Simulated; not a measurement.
A structure relaxed at PBE-D4/def2-SVP, charge 0, singlet:

```xyz
13

C     0.5893   -0.2264   -1.4739
C    -1.1228   -1.0634    0.4238
C    -0.4179    0.8734    1.9738
C     1.4588    1.6430    0.0752
Ni    0.1828    0.4418    0.3598
O    -0.8511    1.1202    3.0150
O     2.3050    2.3944   -0.1532
H    -0.2633    0.1176   -2.0952
H     0.6083   -1.3323   -1.4592
H     1.5292    0.1473   -1.9243
H    -1.6322   -1.1411   -0.5551
H    -1.8837   -1.0059    1.2260
H    -0.5023   -1.9686    0.5873
```

**Question.** Give its formula, name or SMILES and point group.

**Answer.** cis-NiMe2(CO)2 (C4H6NiO2). Point group C2 (tolerance 0.1 Å).

**Question.** Summarise the bond lengths by kind (pairs closer than 1.2 times the sum of covalent radii, bridged metal pairs left out).

**Answer.** 4 × C–Ni 1.78 to 1.99 Å; 2 × C–O 1.15 Å; 6 × C–H 1.11 Å. The metal has 4 neighbours: C 1.99 Å, C 1.99 Å, C 1.78 Å, C 1.78 Å.

The restricted singlet is unstable towards broken spin symmetry in Hartree–Fock (as tested in another run); at PBE-D4/def2-SVP this wasn't settled.

The PBE-D4/def2-SVP relaxation behind this (13 atoms in its input) took 11 s on 4 threads of AMD EPYC 7B13. The command was `dft run in.yaml --threads 4 --pin off --events-out ev --progress --plain --max-ram 4787MiB`. The host was shared with other jobs. The program was a development build.
